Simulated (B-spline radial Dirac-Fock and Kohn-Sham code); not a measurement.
Cf⁷⁷⁺: K-LL lines in intermediate coupling

System: californium as Cf⁷⁷⁺ in the configuration [Ar] 3d3.

The computed values come from a radial atomic solver: Dirac-Fock (average of configuration) total-energy differences with a finite nucleus, the Breit interaction including its frequency dependence, and self-energy and vacuum-polarisation corrections. The two-hole levels come from diagonalising the Coulomb interaction among the jj configurations; intensities are independent-particle Coulomb rates. Kinetic energies are from the vacuum level. No correlation. Open outer shells are spectators and are not coupled to the holes. The rates lack the Breit term, which in heavy atoms raises K-L1L1 and K-L1L2. Labels follow the leading weight; the literature often keeps the label of the LS limit.

| kinetic energy (eV) | J | leading jj holes (weight) | leading LS term (weight) | intensity (%) |
| --- | --- | --- | --- | --- |
| 76196.6 | 0 | L1L1 (1.00) | ¹S0 (1.00) | 17.3 |
| 77049.1 | 1 | L1L2 (1.00) | ³P1 (0.65) | 25.4 |
| 77108.0 | 0 | L1L2 (1.00) | ³P0 (1.00) | 5.0 |
| 77785.8 | 0 | L2L2 (1.00) | ³P0 (0.66) | 2.3 |
| 82313.7 | 1 | L1L3 (1.00) | ¹P1 (0.65) | 9.9 |
| 82434.2 | 2 | L1L3 (1.00) | ³P2 (1.00) | 3.2 |
| 83158.2 | 2 | L2L3 (1.00) | ¹D2 (0.67) | 28.4 |
| 83192.6 | 1 | L2L3 (1.00) | ³P1 (1.00) | 0.2 |
| 88418.6 | 0 | L3L3 (1.00) | ¹S0 (0.66) | 0.7 |
| 88490.4 | 2 | L3L3 (1.00) | ³P2 (0.67) | 7.5 |

The strongest line, by its leading LS label ¹D2, lies at 83158.2 eV. The mean weight of the leading component is 1.00 in jj and 0.80 in LS coupling, so jj labels describe these levels better.
